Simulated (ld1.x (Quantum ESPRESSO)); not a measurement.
# Building the RRKJ potential for holmium (PBE, scalar-relativistic).

```
Element                 : Ho (Z = 67)
Generator               : ld1.x (Quantum ESPRESSO) 7.5
Type                    : norm-conserving RRKJ (Kleinman–Bylander form)
Functional              : PBE
Relativity              : scalar-relativistic
Frozen core             : [Kr] 4d10 4f10
Valence charge          : 11
Reference configuration : 5s2 5p6 5d1 6s2 6p0
Partial waves           : 5s (bound): rc 1.50 bohr; 5p (bound): rc 2.30 bohr; 5d (bound): rc 2.60 bohr
Local potential         : all-electron potential smoothed inside 1.90 bohr (lloc = -1)
Core correction         : a·sin(br)/r model core, default radius (core density twice the valence density)
rho0                    : 0.001
```

Occupied shells without a wave of their own: 6s. They enter only through the test configuration that unscreens the potential, and ld1.x also counts them in the model core charge.

Does the generator finish with these settings?

No. ld1.x (Quantum ESPRESSO) 7.5 stopped with "run_pseudo: Errors in PS-KS equation": the pseudo-atom solver did not find the valence states with the expected number of nodes, which is the usual sign of a ghost state. Before that it printed "Warning: n=2, l=0 expected 1 nodes, found 2".

Timing: the calculation behind this lasted 1.3 s of wall time on one thread (processor not recorded).
